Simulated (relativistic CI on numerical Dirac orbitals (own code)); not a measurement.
## Line list: Forbidden lines, Mc LXXII

Calculated at this level of theory: Dirac-Coulomb-Breit CI, KLI orbitals optimised for each configuration, model QED (radiative potential, 1s self-energy scaled to tabulated hydrogen-like ionisation energies up to Z = 110 and extrapolated), unscaled Slater integrals (own radial code, finite nucleus).

CI space (outside the closed core [Ar] 3d10): 4s2.4p6.4d8, 4s2.4p6.4d7.4f, 4s2.4p5.4d9, 4s2.4p5.4d8.4f, 4s.4p6.4d9, 4s.4p6.4d8.4f, 4s2.4p6.4d7.5s, 4s2.4p6.4d6.4f.5s, 4s2.4p6.4d7.5p, 4s2.4p5.4d8.5s, 4s2.4p6.4d6.5s.5p, 4s2.4p6.4d7.5f, 4p6.4d9.4f, 4s2.4p6.4d7.6p, 4s.4p6.4d8.5p, 4p6.4d9.5p, 4p6.4d10, 4p5.4d10.4f, 4p6.4d9.5s, 4p5.4d10.5s, 4p5.4d9.4f.5s. Double excitations out of closed p, d and f shells are left out; levels of such configurations are missing from the list, as are those of other unlisted configurations, and high levels can miss mixing partners.

```
λ vac (Å)                      Lower                       Upper  Type   A (s⁻¹)  log gf
   65.626  4s2.4p6.4d7.4f 3H°_6 [14]   4s2.4p6.4d7.4f 3K°_7 [74]    M1  4.40e+06   -4.37
   66.674       4s2.4p6.4d8 3P_1 [7]        4s2.4p6.4d8 3P_0 [9]    M1  1.00e+08   -4.18
   67.168  4s2.4p6.4d7.4f 3H°_5 [11]   4s2.4p6.4d7.4f 1I°_6 [69]    M1  3.52e+06   -4.51
   67.720       4s2.4p6.4d8 3F_4 [1]        4s2.4p6.4d8 1G_4 [6]    M1  1.54e+07   -4.02
   68.058  4s2.4p6.4d7.4f 3I°_7 [28]  4s2.4p6.4d7.4f 3H°_6 [109]    M1  8.83e+06   -4.10
   68.589  4s2.4p6.4d7.4f 3I°_7 [16]   4s2.4p6.4d7.4f 1I°_6 [69]    M1  5.09e+06   -4.33
   68.800  4s2.4p6.4d7.4f 3H°_6 [26]  4s2.4p6.4d7.4f 3H°_6 [100]    M1  1.10e+07   -3.99
   69.247  4s2.4p6.4d7.4f 5I°_8 [27]  4s2.4p6.4d7.4f 3I°_7 [101]    M1  1.12e+07   -3.92
   69.623       4s2.4p6.4d8 3F_3 [4]        4s2.4p6.4d8 3F_2 [8]    M1  6.77e+07   -3.61
   69.846  4s2.4p6.4d7.4f 3I°_7 [28]  4s2.4p6.4d7.4f 3I°_6 [104]    M1  3.02e+07   -3.54
   70.325       4s2.4p6.4d8 1D_2 [2]        4s2.4p6.4d8 3P_1 [7]    M1  2.78e+07   -4.21
   70.349  4s2.4p6.4d7.4f 3H°_6 [33]  4s2.4p6.4d7.4f 3H°_6 [122]    M1  8.55e+06   -4.08
   70.588  4s2.4p6.4d7.4f 3I°_7 [28]  4s2.4p6.4d7.4f 3I°_7 [101]    M1  1.87e+07   -3.68
   71.093  4s2.4p6.4d7.4f 5I°_8 [27]   4s2.4p6.4d7.4f 5I°_8 [93]    M1  3.15e+07   -3.39
   71.315  4s2.4p6.4d7.4f 3H°_6 [14]   4s2.4p6.4d7.4f 3K°_6 [60]    M1  1.90e+07   -3.73
   71.458  4s2.4p6.4d7.4f 3I°_7 [16]   4s2.4p6.4d7.4f 3K°_6 [60]    M1  9.58e+06   -4.02
   71.739       4s2.4p6.4d8 1D_2 [2]        4s2.4p6.4d8 3P_2 [5]    M1  3.46e+07   -3.87
   71.799  4s2.4p6.4d7.4f 5I°_8 [27]   4s2.4p6.4d7.4f 5I°_7 [91]    M1  4.39e+07   -3.29
   71.936  4s2.4p6.4d7.4f 3I°_7 [16]   4s2.4p6.4d7.4f 3L°_7 [58]    M1  2.92e+07   -3.47
   71.959       4s2.4p6.4d8 3F_4 [1]        4s2.4p6.4d8 3F_3 [4]    M1  5.62e+07   -3.52
   72.651       4s2.4p6.4d8 3P_2 [5]        4s2.4p6.4d8 3F_2 [8]    M1  2.05e+07   -4.09
   72.686  4s2.4p6.4d7.4f 3H°_6 [14]   4s2.4p6.4d7.4f 5I°_6 [53]    M1  1.16e+07   -3.92
   72.835  4s2.4p6.4d7.4f 3I°_7 [16]   4s2.4p6.4d7.4f 5I°_6 [53]    M1  4.33e+07   -3.35
   73.242  4s2.4p6.4d7.4f 3I°_7 [28]   4s2.4p6.4d7.4f 5I°_7 [91]    M1  1.22e+07   -3.83
   73.975  4s2.4p6.4d7.4f 3H°_6 [26]   4s2.4p6.4d7.4f 5G°_6 [87]    M1  1.68e+07   -3.75
   74.958       4s2.4p6.4d8 1D_2 [2]        4s2.4p6.4d8 3F_3 [4]    M1  4.61e+06   -4.57
   76.137  4s2.4p6.4d7.4f 3I°_7 [28]   4s2.4p6.4d7.4f 5G°_6 [87]    M1  1.66e+07   -3.73
   76.509  4s2.4p6.4d7.4f 3H°_6 [33]  4s2.4p6.4d7.4f 3I°_6 [104]    M1  1.43e+07   -3.79
   77.846       4s2.4p6.4d8 1S_0 [3]        4s2.4p6.4d8 3P_1 [7]    M1  1.63e+07   -4.35
   94.058  4s2.4p6.4d7.4f 3G°_5 [41]   4s2.4p6.4d7.4f 5G°_6 [87]    M1  1.38e+07   -3.62
```

Terms are leading LS components. Brackets give the number of a level in order of energy, since labels repeat. The list gives strong lines, with weight on those to low levels, among the lowest 400 of 2840 levels, so that lines to higher ones, which can be the strongest, are missing. Levels whose partners in the same complex of configurations lie outside the list can be far off, and so can their lines. Rates are taken at the computed energies, electric ones in the length gauge.

At this charge energies of transitions that change n are usually good to better than 1 %, and those within a shell (Δn = 0) to a few per cent.

LS names give the leading component of a level, which can be under half, so a name can repeat, a term be missing and a line seem to break the LS rules.

Run time: the run behind this took 3.4 s (wall time) on one thread of Arm Neoverse V1. The host was shared with other jobs, which can slow a run.
